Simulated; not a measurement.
Reaction (formal exchange of groups at a Zn–C bond): `N[CH]([SiH3])[ZnH]` + `CC=O` → `O=C[CH2][ZnH]` + `NC[SiH3]`

Calculated with an electronic-structure code (gas phase, PBE0-D4/def2-TZVP geometries, no zero-point term in ΔE). CCSD(T)/CBS adds triple-zeta CCSD(T) − MP2 to the extrapolated MP2 energy (def2 sets, frozen cores). This one scheme is used for every species. DFT in def2-TZVPP. Scalar relativity is left out up to krypton. One conformer a species, not always the lowest.

`N[CH]([SiH3])[ZnH]`:

```xyz
11

N     1.199   -0.515    0.977
C     0.287   -0.448   -0.182
Si    0.024    1.327   -0.699
Zn   -1.456   -1.353    0.053
H     0.824   -0.011    1.771
H     1.356   -1.468    1.283
H     0.787   -0.919   -1.038
H     1.284    2.042   -1.045
H    -0.634    2.087    0.405
H    -0.891    1.353   -1.877
H    -2.780   -2.094    0.353
```

`CC=O`:

Cartesian coordinates in Å:
```
C 0.347 0.264 -0.477
C -0.430 -0.351 0.642
O 0.050 -0.764 1.662
H 0.174 -0.306 -1.395
H 1.411 0.289 -0.245
H -0.023 1.277 -0.663
H -1.528 -0.409 0.476
```

`O=C[CH2][ZnH]`:

```xyz
8

O     1.625   -1.258   -0.451
C     1.200   -0.179   -0.111
C    -0.035    0.050    0.651
Zn   -1.537    0.185   -0.619
H     1.746    0.747   -0.406
H    -0.271   -0.804    1.291
H     0.002    0.978    1.227
H    -2.729    0.281   -1.584
```

`NC[SiH3]`:

Cartesian coordinates in Å:
```
N 0.382 -1.315 -0.646
C -0.598 -0.357 -0.146
Si 0.275 1.074 0.713
H 0.979 -0.889 -1.343
H -0.069 -2.108 -1.084
H -1.221 -0.851 0.608
H -1.291 0.039 -0.905
H 1.261 1.684 -0.222
H 0.996 0.608 1.925
H -0.715 2.116 1.100
```

```json
{"level": "PBE", "ΔE (kJ/mol)": "-28.3"}
{"level": "HF/def2-TZVPP", "ΔE (kJ/mol)": "-41.7"}
{"level": "CCSD(T)/def2-TZVPP", "ΔE (kJ/mol)": "-30.6"}
{"level": "CCSD/CBS(def2)", "ΔE (kJ/mol)": "-30.9"}
```

(1) What does CCSD(T)/CBS give? (Best estimate.)

Largest T1 diagnostic among the species: 0.016.

Answers

(1) The calculation gave: -29.3 kJ/mol. The listed levels differ from it by 1.0, -12.4, -1.3, -1.6 kJ/mol.

The D4 term adds +3.1 kJ/mol with B3LYP and +1.7 kJ/mol with PBE0; it sums over pairs of atoms, weighted by their polarisabilities, and B3LYP, whose exchange is more repulsive, gets the larger term. From PBE to PBE0 (25 % exact exchange), in def2-TZVPP and without D4, ΔE moves by −4.3 kJ/mol.

B3LYP here is the variant with VWN-RPA as its local correlation; programs differ in this.

CCSD(T)/CBS has its own doubt, a few kJ/mol, so smaller differences from it don't rank the levels.

Wall-clock times of runs on species here (7 to 11 atoms): PBE0-D4/def2-TZVPP single point (4 runs), 0.75 to 4 s each; PBE0-D4/def2-TZVP relaxation (4 runs), 11 to 33 s each; CCSD(T)/def2-TZVPP single point (2 runs), 8.5 to 38 s each; PBE0-D4/def2-TZVP vibrational analysis (2 runs), 21 to 81 s each. They ran on 2 to 4 threads of various AMD EPYC and Arm Neoverse processors. The hosts were shared with other jobs. The program was a development build.
